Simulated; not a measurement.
`C=[C](Cl)[AlH][SiH3]` + `CC1BN1` → `C=[C](Cl)[AlH][CH3]` + `[SiH3]C1BN1`  (redistribution)

Gas-phase electronic energies from the program, PBE0-D4/def2-TZVP geometries. CCSD(T)/CBS is the MP2 limit (def2-TZVPP, def2-QZVPP) plus CCSD(T) − MP2 in def2-TZVPP, frozen cores. Functionals use def2-TZVPP. One conformer a species, not always the lowest.

(1) Is it downhill or uphill in electronic energy at CCSD(T)/CBS, and by how much? (Estimate.)

(2) What do these levels give: r2SCAN-D4, ωB97M-V, B2PLYP, PBE0, SCS-MP2/def2-TZVPP, CCSD(T)/def2-TZVPP? (Estimate.)

Largest T1 diagnostic among the species: 0.014.

## Answers

(1) The calculation gave: Downhill: ΔE = -6.0 kcal/mol.

(2) The program gave: r2SCAN-D4 -5.9, ωB97M-V -7.8, B2PLYP -6.4, PBE0 -3.5, SCS-MP2/def2-TZVPP -7.0, CCSD(T)/def2-TZVPP -5.4 kcal/mol.

Wall times of runs on species here: PBE0-D4/def2-TZVP vibrational analysis (2 runs), 2.2 to 2.4 min each. They ran on 2 threads of Arm Neoverse V1 or Arm Neoverse V2. Shared hosts; development build.
